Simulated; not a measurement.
Values are calculated unless marked as measured or tabulated.
All-electron atom: Es L in [Kr] 4d10 4f4.

Code: a radial shooting solver on a logarithmic mesh with Libxc functionals. Model: non-relativistic Kohn-Sham, LDA (Slater exchange, Perdew-Wang correlation), spin-unpolarised, spherical densities, point nucleus; relativity is left out, which matters for an element this heavy.

Energy parts (eV):
part                       energy
total                  -788224.02
kinetic                 788090.25
electron-nucleus      -1749798.11
Hartree                 183958.67
exchange-correlation    -10474.84

Orbitals (lengths in bohr, moments of r in powers of bohr; r(90%) holds 90 % of the orbital's charge):
| orbital | occ. | eigenvalue (eV) | r(90%) | <1/r> | <r> |
|---|---|---|---|---|---|
| 1s | 2 | -119167.7 | 0.0271 | 98.40 | 0.01527 |
| 2s | 2 | -22826.25 | 0.0975 | 23.41 | 0.06373 |
| 2p | 6 | -22213.00 | 0.0865 | 23.47 | 0.05368 |
| 3s | 2 | -7499.748 | 0.227 | 9.363 | 0.1565 |
| 3p | 6 | -7200.650 | 0.219 | 9.329 | 0.1481 |
| 3d | 10 | -6643.434 | 0.196 | 9.271 | 0.1279 |
| 4s | 2 | -3345.104 | 0.442 | 4.584 | 0.3131 |
| 4p | 6 | -3204.072 | 0.440 | 4.531 | 0.3089 |
| 4d | 10 | -2945.938 | 0.432 | 4.429 | 0.2971 |
| 4f | 4 | -2608.679 | 0.401 | 4.266 | 0.2698 |

The highest occupied level is 4f at -2608.7 eV. Summed over all electrons, <r^2> = 2.633 bohr^2, which gives a Langevin (diamagnetic) susceptibility term of -2.09 x 10^-6 cm^3/mol. For comparison, the ionisation energy in NIST's Atomic Spectra Database is 2580 eV (theoretical). In exact Kohn-Sham theory the highest level is minus the ionisation energy, but local and semilocal functionals leave it too shallow, through self-interaction and a potential that decays too fast; potentials with the right tail come closer. Virial ratio -V/T = 2.00017.

Beside tabulated values, note that spin-unpolarised runs miss the spin-polarisation part of the exchange energy of open shells.

The run behind this took 0.08 s (wall time) on one thread (processor not recorded).
